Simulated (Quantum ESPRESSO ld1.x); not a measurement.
Q: All-electron atom: the francium ion Fr22+ in [Kr] 4d10 4f14 5s2 5p3. Calculated with ld1.x of Quantum ESPRESSO 7.5: non-relativistic Kohn-Sham, LDA (Slater exchange, VWN5 correlation), spin-unpolarised, spherical densities, point nucleus; relativity is left out, which matters for an element this heavy. Some entries of the table are withheld. Estimate them.

orbital  occ.  eigenvalue (hartree)  <1/r> (bohr^-1)
1s          2                   (1)            86.40
2s          2             -581.0112              (2)
2p          6             -561.7519            20.49
3s          2             -156.7854            8.005
3p          6             -147.4626            7.969
3d         10             -130.0218            7.916
4s          2              -51.1704            3.599
4p          6              -46.9552            3.523
4d         10              -39.1190            3.371
4f         14              -28.3466            3.125
5s          2              -23.0348            1.783
5p          3              -21.3101              (3)

A: 
(1) 1s eigenvalue (hartree): -3302.7576
(2) 2s <1/r> (bohr^-1): 20.44
(3) 5p <1/r> (bohr^-1): 1.720

Cost: the calculation behind this needed 1.2 s (wall time) on one thread (processor not recorded).
